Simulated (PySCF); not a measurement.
## Po²⁺: ionisation energy

Po²⁺ [Xe] 4f14 5d10 6s2 6p2 (3P) → Po³⁺ [Xe] 4f14 5d10 6s2 6p1 (2P), as a difference of total energies. Computed with PySCF 2.14 in def2-QZVPPD with the def2 core potential (60 electrons) (8s7p5d4f1g, 91 functions), with a scalar-relativistic core potential. Correlated levels: valence: 5s2 5p6 5d10 frozen. The calculations carry no spin-orbit coupling.

```csv
method,ionisation energy (eV)
UHF,25.602
MP2 (valence),25.918
SCS-MP2 (valence),25.860
CCSD (valence),25.951
CCSD(T) (valence),25.967
```

Q: How much does correlation contribute at CCSD(T) (valence)?

A: 25.967 − (25.602) = 0.365 eV, measured against UHF.

Spin-orbit coupling is strong in these open shells (close to jj coupling). The scalar numbers leave it out and a first-order estimate fails, so it can dominate the gap to the real levels.

Errors of the correlated levels include the incompleteness of this basis and the frozen core.

For comparison: 27.3 ± 0.7 eV (semi-empirical (NIST evaluation); NIST Atomic Spectra Database, ionization energies).
